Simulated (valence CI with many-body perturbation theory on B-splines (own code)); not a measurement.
**Ds⁶¹⁺: E2, M1 decay**

Method: valence CI with perturbative core correlation (CI+MBPT): three valence electrons over a frozen Dirac-Fock core [Kr] 4d10, radial functions for each j: 8 s, 8 p, 9 d, 9 f, 6 g, 3 h, 2 i, with the one-electron correlation potential Σ1 (screened to all orders), the two-electron term Σ2, the three-electron term Σ3, Breit, model QED; selected single and double excitations, second order for the rest, scaled by the run's own slope (own B-spline code, finite nucleus).

The last digits are not significant, and no measured levels were compared; by estimate large intervals hold to a few tenths of a per cent, small ones and those within an open d or f shell to about a per cent. Core correlation moves these levels by up to 11000 cm⁻¹, and in measured spectra 5 to 20 % of such shifts remained as error; rates that hang on mixing are uncertain with them. Only levels of the ground parity were solved; by the run's estimate the other parity begins above the list, which can be wrong where configurations are misplaced. The start configuration was taken from a lighter ion of the sequence.

Lines 51 to 100 of 120 in falling wavelength, among levels below 1252200 cm⁻¹, chosen from the decays that carry over 1 % of a level's rate. Wavelengths and rates use the calculated energies. Electric multipoles are in the length gauge, E1 and E2 with the static RPA response of the core. Weak lines are less certain than strong ones. Lines between different terms over intervals too small for the method are left out, as are lines whose strength nearly cancels. The highest levels of a list are the least certain. Branching is blank where the lifetime is uncertain.

Levels are named by their leading jj configuration (3d3/2^4 stands for four electrons in 3d with j = 3/2), which in mixed levels can hold well under half, so a name can repeat and another be missing. Letters in brackets count levels of one name in rising energy.

```csv
λ vac (Å),Upper,Lower,Type,A (s⁻¹),Branch %
313.1,(4f5/2 4f7/2^2) J=13/2 [b],(4f5/2^2 4f7/2) J=11/2 [b],M1,1.47e+05,42.7
312.0,(4f5/2 4f7/2^2) J=7/2 [a],(4f5/2^2 4f7/2) J=7/2 [a],M1,2.22e+05,23.0
311.3,(4f5/2 4f7/2^2) J=15/2,(4f5/2^2 4f7/2) J=13/2,M1,3.08e+05,52.8
310.1,(4f5/2 4f7/2^2) J=11/2 [a],(4f5/2^2 4f7/2) J=13/2,M1,4.07e+04,6.8
308.7,(4f5/2 4f7/2^2) J=7/2 [a],(4f5/2^2 4f7/2) J=5/2 [a],M1,6.47e+05,67.0
303.3,(4f7/2^3) J=11/2,(4f5/2 4f7/2^2) J=9/2 [b],M1,4.45e+05,33.7
300.9,(4f5/2 4f7/2^2) J=3/2 [a],(4f5/2^2 4f7/2) J=3/2 [a],M1,7.89e+05,80.5
299.6,(4f5/2 4f7/2^2) J=7/2 [b],(4f5/2^2 4f7/2) J=9/2 [b],M1,9.06e+03,1.3
298.1,(4f5/2 4f7/2^2) J=3/2 [a],(4f5/2^2 4f7/2) J=5/2 [a],M1,1.14e+05,11.6
295.8,(4f5/2 4f7/2^2) J=13/2 [a],(4f5/2^2 4f7/2) J=11/2 [a],M1,1.16e+06,90.8
295.2,(4f7/2^3) J=9/2,(4f5/2 4f7/2^2) J=7/2 [a],M1,5.46e+05,41.6
294.5,(4f5/2 4f7/2^2) J=3/2 [b],(4f5/2^2 4f7/2) J=3/2 [b],M1,2.47e+05,22.7
293.8,(4f5/2 4f7/2^2) J=3/2 [b],(4f5/2^2 4f7/2) J=1/2,M1,5.16e+05,47.3
293.4,(4f5/2 4f7/2^2) J=3/2 [b],(4f5/2^2 4f7/2) J=5/2 [b],M1,1.51e+05,13.8
293.0,(4f5/2 4f7/2^2) J=9/2 [a],(4f5/2^2 4f7/2) J=9/2 [a],M1,7.00e+05,66.6
292.7,(4f7/2^3) J=9/2,(4f5/2 4f7/2^2) J=11/2 [a],M1,1.53e+05,11.6
287.4,(4f5/2^2 4f7/2) J=9/2 [a],(4f5/2^3) J=9/2,M1,4.77e+05,99.9
284.8,(4f5/2 4f7/2^2) J=13/2 [b],(4f5/2^2 4f7/2) J=15/2,M1,4.73e+04,13.8
283.3,(4f5/2 4f7/2^2) J=5/2 [b],(4f5/2^2 4f7/2) J=3/2 [b],M1,2.38e+05,18.4
283.2,(4f5/2 4f7/2^2) J=11/2 [a],(4f5/2^2 4f7/2) J=9/2 [a],M1,3.86e+05,64.1
282.9,(4f7/2^3) J=9/2,(4f5/2 4f7/2^2) J=9/2 [a],M1,5.34e+05,40.7
282.3,(4f5/2 4f7/2^2) J=5/2 [b],(4f5/2^2 4f7/2) J=5/2 [b],M1,5.19e+05,40.1
280.8,(4f5/2 4f7/2^2) J=7/2 [a],(4f5/2^2 4f7/2) J=9/2 [a],M1,1.85e+04,1.9
280.6,(4f5/2 4f7/2^2) J=5/2 [a],(4f5/2^2 4f7/2) J=7/2 [a],M1,1.74e+05,28.4
280.4,(4f5/2 4f7/2^2) J=5/2 [a],(4f5/2^2 4f7/2) J=3/2 [a],M1,2.05e+05,33.5
280.2,(4f5/2 4f7/2^2) J=9/2 [b],(4f5/2^2 4f7/2) J=7/2 [a],M1,7.74e+04,8.3
279.1,(4f7/2^3) J=15/2,(4f5/2 4f7/2^2) J=13/2 [a],M1,9.07e+05,71.2
277.9,(4f5/2 4f7/2^2) J=5/2 [a],(4f5/2^2 4f7/2) J=5/2 [a],M1,7.34e+04,12.0
277.9,(4f5/2 4f7/2^2) J=17/2,(4f5/2^2 4f7/2) J=15/2,M1,3.12e+05,99.4
275.8,(4f5/2^2 4f7/2) J=5/2 [b],(4f5/2^3) J=3/2,M1,2.04e+05,38.9
275.4,(4f5/2^2 4f7/2) J=1/2,(4f5/2^3) J=3/2,M1,3.66e+05,99.6
274.8,(4f5/2^2 4f7/2) J=3/2 [b],(4f5/2^3) J=3/2,M1,5.48e+03,2.9
274.2,(4f5/2 4f7/2^2) J=9/2 [c],(4f5/2^2 4f7/2) J=9/2 [b],M1,1.40e+05,
273.8,(4f5/2 4f7/2^2) J=5/2 [c],(4f5/2^2 4f7/2) J=7/2 [c],M1,4.23e+05,63.3
271.0,(4f7/2^3) J=11/2,(4f5/2 4f7/2^2) J=11/2 [a],M1,2.14e+05,16.2
269.8,(4f5/2 4f7/2^2) J=7/2 [b],(4f5/2^2 4f7/2) J=5/2 [b],M1,5.09e+05,70.9
266.9,(4f5/2 4f7/2^2) J=5/2 [b],(4f5/2^2 4f7/2) J=7/2 [b],M1,2.16e+05,16.7
265.4,(4f5/2 4f7/2^2) J=1/2,(4f5/2^2 4f7/2) J=3/2 [a],M1,4.02e+04,6.6
264.2,(4f5/2^2 4f7/2) J=13/2,(4f5/2^3) J=9/2,E2,4.91e+01,1.3
262.5,(4f5/2 4f7/2^2) J=9/2 [a],(4f5/2^2 4f7/2) J=11/2 [a],M1,1.07e+05,10.1
262.5,(4f7/2^3) J=11/2,(4f5/2 4f7/2^2) J=9/2 [a],M1,2.52e+05,19.1
261.2,(4f5/2 4f7/2^2) J=11/2 [b],(4f5/2^2 4f7/2) J=13/2,M1,4.99e+04,9.6
260.8,(4f5/2^2 4f7/2) J=7/2 [a],(4f5/2^3) J=9/2,M1,1.17e+05,88.3
258.6,(4f5/2 4f7/2^2) J=13/2 [b],(4f5/2^2 4f7/2) J=13/2,M1,1.44e+05,41.8
255.7,(4f5/2 4f7/2^2) J=7/2 [b],(4f5/2^2 4f7/2) J=7/2 [b],M1,6.59e+04,9.2
254.6,(4f5/2 4f7/2^2) J=11/2 [a],(4f5/2^2 4f7/2) J=11/2 [a],M1,1.35e+05,22.4
253.4,(4f5/2 4f7/2^2) J=7/2 [c],(4f5/2^2 4f7/2) J=9/2 [b],M1,2.81e+05,64.5
251.1,(4f5/2 4f7/2^2) J=9/2 [c],(4f5/2^2 4f7/2) J=11/2 [b],M1,1.79e+05,
248.0,(4f5/2 4f7/2^2) J=3/2 [b],(4f5/2^2 4f7/2) J=5/2 [a],M1,1.72e+05,15.8
242.0,(4f5/2 4f7/2^2) J=5/2 [b],(4f5/2^2 4f7/2) J=7/2 [a],M1,1.40e+05,10.8
```

The run behind this needed 80 s on one thread of Intel Xeon at 2.3 GHz. The host was shared, so the time is rough.
